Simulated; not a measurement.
`N[SiH](S)[GaH2]` + H₂ → `S[SiH2][GaH2]` + NH₃ at 400 K and 1 bar (hydrogenolysis of the Si–N bond).

Program: an electronic-structure code. Geometries: PBE0-D4/def2-TZVP. ΔE: electronic, gas phase. CCSD(T)/CBS is the MP2 limit (def2-TZVPP, def2-QZVPP) plus CCSD(T) − MP2 in def2-TZVPP, frozen cores. This one scheme is used for every species. For Ga outer-core shells are correlated without core-valence functions, which leaves a few kJ/mol of doubt a bond. Scalar relativity is left out up to krypton. One conformer a species, not always the lowest. Close contacts that the SMILES don't draw, and that count in the energies: Ga···S 2.70 Å in `N[SiH](S)[GaH2]`.

```json
{"species": "`N[SiH](S)[GaH2]`", "CCSD(T)/CBS energy (Eh)": "-2669.15161", "H − E (kJ/mol)": "192.3", "S (J/(mol·K))": "408.7"}
{"species": "H₂", "CCSD(T)/CBS energy (Eh)": "-1.17544", "H − E (kJ/mol)": "38.0", "S (J/(mol·K))": "139.0"}
{"species": "`S[SiH2][GaH2]`", "CCSD(T)/CBS energy (Eh)": "-2613.80410", "H − E (kJ/mol)": "135.9", "S (J/(mol·K))": "384.2"}
{"species": "NH₃", "CCSD(T)/CBS energy (Eh)": "-56.50880", "H − E (kJ/mol)": "104.2", "S (J/(mol·K))": "203.1"}
```

H − E and S are ideal-gas, rigid-rotor, harmonic terms from PBE0-D4/def2-TZVP, for one conformer and one mirror image of each species. For small species the MP2-based limit differs from directly extrapolated CCSD(T) by up to some mEh (0.8 for H₂); such offsets cancel only in part. 1 Eh = 2625.50 kJ/mol, R = 8.31446 J/(mol·K).

Problem. By hand: ΔE, ΔH, ΔS and ΔG.

Solution. ΔE = (-2613.80410) + (-56.50880) − (-2669.15161) − (-1.17544) = 0.01415 Eh = 37.2 kJ/mol. Δ(H − E) = 135.9 + 104.2 − 192.3 − 38.0 = 9.8, so ΔH = 47.0 kJ/mol. ΔS = 384.2 + 203.1 − 408.7 − 139.0 = 39.6 J/(mol·K). ΔG = 47.0 − 400 × (39.6)/1000 = 31.2 kJ/mol.

Problem. By hand: the equilibrium constant, and the temperature at which ΔG would vanish if ΔH and ΔS stayed fixed.

Solution. log₁₀ K = −ΔG/(RT ln 10) = -4.1. ΔG = 0 at ΔH/ΔS = 1187 K.

TΔS isn't small against ΔH here. A doubt of 5 kJ/mol in ΔE shifts log₁₀ K by 0.7 here. Other conformers and mirror images would add mixing entropy, several J/(mol·K) or more a flexible species. Modes under 60 cm⁻¹, often nearly free rotors, make the harmonic entropy too high. These are equilibria of isolated gas molecules and say nothing of rates. Largest T1 diagnostic: 0.013 (customary marks: 0.02 for closed shells, 0.045 for open ones).

Wall-clock times of runs on species here (2 to 10 atoms): PBE0-D4/def2-TZVPP single point (4 runs), 0.05 to 7 s each on 2 threads; CCSD(T)/def2-TZVPP single point (4 runs), 0.1 to 27 s each on 2 threads, plus one NVIDIA H100 GPU for one of the runs; MP2/def2-QZVPP single point (2 runs), 9.5 to 21 s each on 2 threads, plus one NVIDIA H100 GPU for one of the runs; PBE0-D4/def2-TZVP vibrational analysis (4 runs), 0.15 s to 2.3 min each on 2 threads, plus one NVIDIA H100 GPU for one of the runs. They ran on AMD EPYC 7R13 or AMD EPYC 9R45 (where recorded). Some hosts and some GPUs were shared with other jobs. The program was a development build.
